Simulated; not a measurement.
Trial structure: Cl2H6Si3 (intended: SMILES [SiH3][Si]([SiH3])(Cl)Cl), every atom displaced at random, sigma 0.10 A.

```xyz
11

Si     1.6753     0.8051    -0.1393
Si     0.1100    -0.7941    -0.3613
Si    -1.8065     0.0898     0.6468
Cl     0.7520    -2.6896     0.5333
Cl    -0.3377    -1.0248    -2.6077
H      1.3006     2.0331    -0.7084
H      2.8799     0.3041    -0.9628
H      2.0095     1.0282     1.2665
H     -2.8920    -1.2348     0.4905
H     -2.0418     1.3771    -0.0520
H     -1.6494     0.1059     1.8944
```
Charge 0, spin multiplicity 1.

Describe the outcome of relaxing it with PBE0/def2-TZVP, restricted as run.

After 14 energy evaluations the energy has fallen by 189.1 kJ/mol and the intended bonds are there. Against the start: Newly counted as bonds: Si3–H9 (1.72 → 1.49 Å). The end point (C2v): minimum.

Final geometry:
```xyz
11

Si     1.8664     0.8012    -0.2141
Si     0.0773    -0.7007    -0.3930
Si    -1.9453    -0.0851     0.6164
Cl     0.6760    -2.4957     0.4375
Cl    -0.2906    -1.0053    -2.4036
H      1.4809     2.0979    -0.8306
H      3.0466     0.2371    -0.9176
H      2.1858     1.0132     1.2222
H     -2.9457    -1.1607     0.3966
H     -2.4263     1.1856     0.0130
H     -1.7252     0.1125     2.0732
```

Bonds are judged by distance (1.2 times the sum of covalent radii, 1.32 for bridging hydrogen, 1.5 where pieces are held stiffly; atoms across a flat four-ring of two O, N, S or halogen bridges, and doubly bridged s-block atoms, are not joined).
